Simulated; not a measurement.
Task: Coulomb parameter of the 4f shell of the promethium ion Pm+ in the model configuration [Xe] 4f3 5d2 6s1, as a second difference U = [E(n + 0.5) + E(n - 0.5) - 2 E(n)] / (0.5)^2 with all orbitals relaxed. "Bare": the charge of the atom changes with n. "Screened": the 5d shell takes up the change at fixed total charge, which measures U(4f,4f) + U(5d,5d) - 2 U(4f,5d). All-electron calculation, Dirac Kohn-Sham, PBE, spin-unpolarised, spherical densities, point nucleus; open shells are shared between the two j in proportion to 2j + 1. Program: a radial shooting solver on a logarithmic mesh with Libxc functionals. Estimate both.

Result: U(bare) = 16.033 eV, U(screened by 5d) = 5.533 eV, against the Slater integral F0(4f,4f) = 28.143 eV with frozen orbitals.

Cost: 5 timed runs behind this needed 0.19 to 0.2 s of wall time each (median 0.19 s), on one thread (processor not recorded).
